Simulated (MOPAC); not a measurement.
B-O bond lengths (Å) of neutral closed-shell molecules, written as SMILES: in each the longest such bond at B3LYP-D3(BJ)/def2-TZVP (unnamed code), beside the same bond after optimisation at PM6 (MOPAC) from that structure, whose symmetry is kept, so that a structure may be a saddle point there. B3LYP-D3(BJ)/def2-TZVP serves to compare with and is no measurement.

The rows were drawn at random among computed neutral closed-shell members with both values; the withheld row is one of them. Species whose geometry shows other bonds than their SMILES are left out. Runs that failed or changed their bonding are left out, and none for the size of its difference.

| species | PM6 (MOPAC) (x) | B3LYP-D3(BJ)/def2-TZVP (y) |
|---|---|---|
| C=CB(O)C=C | 1.371 | 1.368 |
| OB(O)P [phosphanylboronic acid] | 1.370 | 1.369 |
| C[SiH](C)OB(O)O | 1.376 | 1.372 |
| B(O)(O)O[SiH3] | 1.373 | 1.378 |
| COB(C)C [methoxy(dimethyl)borane] | 1.380 | 1.363 |
| C[SiH2]B(O)O [methylsilylboronic acid] | 1.397 | 1.373 |

Question: Fit a constant shift, y = x + a, and use it for C=CCB(O)O [prop-2-enylboronic acid], where PM6 (MOPAC) gives 1.373 Å.

Answer: The mean of y - x is a = -0.0073 Å, and the rows scatter about it by 0.0099 Å (root mean square). Prediction for C=CCB(O)O [prop-2-enylboronic acid]: 1.366 Å. The length at B3LYP-D3(BJ)/def2-TZVP is 1.371 Å, so the fit misses by -0.005 Å, against +0.002 Å without it. The fit is meant for species like these alone.
